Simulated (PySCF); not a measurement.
One step, several reactants

Four-centre ligand exchange: in every member these bonds form or tighten: F–Si, H–H; these break or loosen: F–H, H–Si. Only the spectator groups change.

Gas-phase electronic energies, without zero-point energy, by CCSD(T) at an estimated basis limit (MP2 extrapolated from triple and quadruple zeta, plus CCSD(T) − MP2 in triple zeta); PySCF 2.14 with density fitting (its default auxiliary sets; JK sets also for MP2 and CCSD(T)), def2-TZVPP and QZVPP, frozen cores, on PBE0-D4/def2-TZVP structures. Extrapolation: Hartree–Fock as exp(−7.88 √X), correlation as X^−2.97. All energies, in eV, count from the separated reactants, without counterpoise correction; the start and end structures are the complexes reached by relaxing down from the saddle, and deeper ones may exist. Brackets give SMILES, or, where every atom is bracketed, only which atoms are joined. Steps whose reference was doubtful or whose search ended elsewhere are left out.

| reactants | products | start structure | saddle | end structure | saddle by PBE-D4/TZ |
| --- | --- | --- | --- | --- | --- |
| SiH₃Cl ([SiH3][Cl]) + HF | SiH₂ClF ([F][SiH2][Cl]) + H₂ | -0.141 | 1.501 | -1.247 | 1.072 |
| SiH₄ + HF | SiH₃F ([F][SiH3]) + H₂ | -0.053 | 1.481 | -1.105 | 1.083 |
| Si₂H₆ ([SiH3][SiH3]) + HF | Si₂H₅F ([F][SiH2][SiH3]) + H₂ | -0.073 | 1.496 | -1.017 | 1.083 |
| CH₆OSi ([CH3][O][SiH3]) + HF | CH₅FOSi ([CH3][O][SiH2][F]) + H₂ | -0.099 | ? | -1.421 | 0.817 |

**Question.** What is the height of the saddle for CH₆OSi ([CH3][O][SiH3]) + HF? (An estimate is asked for; the value comes from the calculation.)

**Answer.** Computed: 1.224 eV relative to the separated reactants, the lowest of the series; above its start structure the barrier is 1.224 − (-0.099) ≈ 1.323 eV.

**Question.** How do the PBE-D4 saddles lie against the coupled-cluster estimate?

**Answer.** All lower, by 0.398 to 0.429 eV.

T1 diagnostic: at most 0.015.

For scale, one of the runs: CCSD(T)/def2-TZVPP, 233 basis functions, launched by `OMP_NUM_THREADS=4 python run.py`. The run took 15 min on 4 CPU threads of an Arm Neoverse V2 (shared host), with 4.5 GiB of host memory at its peak.
